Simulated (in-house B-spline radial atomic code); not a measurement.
The outermost shell (largest non-relativistic mean radius) with and without relativity; Dirac values are averaged over j. Computed with a B-spline radial code for spherical atoms: non-relativistic Hartree-Fock and Dirac-Hartree-Fock, averages of the configuration (point nuclei without relativity, finite nuclei with it).

```
 ion  configuration  outermost shell  radius non-relativistic (bohr)  radius Dirac (bohr)  radius change (%)  level non-relativistic (eV)  level Dirac (eV)  spin-orbit splitting (eV)
Fe5+       [Ar] 3d3               3d                         0.86044              0.86291            0.28762                      -98.705           -98.254                    0.20575
Ru5+       [Kr] 4d3               4d                          1.3062               1.3147            0.65039                      -76.022           -75.246                    0.47033
Os5+  [Xe] 4f14 5d3               5d                           1.462               1.4783               1.11                      -70.675           -69.082                     1.4008
Hs5+  [Rn] 5f14 6d3               6d                          1.6663               1.7004             2.0426                      -64.906            -62.18                     2.4599
```

Cost: 8 timed runs behind this took 0.06 to 1.6 s of wall time each (median 0.62 s), on one thread (processor not recorded).
